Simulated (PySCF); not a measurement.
# Finite-field polarisability of O⁺ (oxygen, charge +1)

[He] 2s2 2p3, high-spin 4S determinant. Calculation: PySCF 2.14, in aug-cc-pVTZ with one added diffuse shell each of s, p, d, f type (6s5p4d3f, 62 functions); no relativity, point nucleus. Frozen: 1s2. Energy changes in a uniform field (μhartree):

| axis | F (au) | HF | MP2 | CCSD | CCSD(T) |
| --- | --- | --- | --- | --- | --- |
| x | 0.0087 | -99.820 | -96.831 | -96.973 | -97.087 |
| x | 0.0174 | -399.320 | -387.387 | -387.954 | -388.412 |

(1) Derive α along x at CCSD(T) from the two fields.

(2) And the mean polarisability at each level?

The same two fields give the second hyperpolarisability, to two digits from the fit; its basis error is larger: HF 13, MP2 22, CCSD 21, CCSD(T) 22 au.

Results:

(1) With ΔE = −αF²/2 − γF⁴/24, α = −(16 ΔE(F) − ΔE(2F))/(6F²) = 2.565 bohr³.

(2) HF 2.638, MP2 2.558, CCSD 2.562, CCSD(T) 2.565 bohr³.
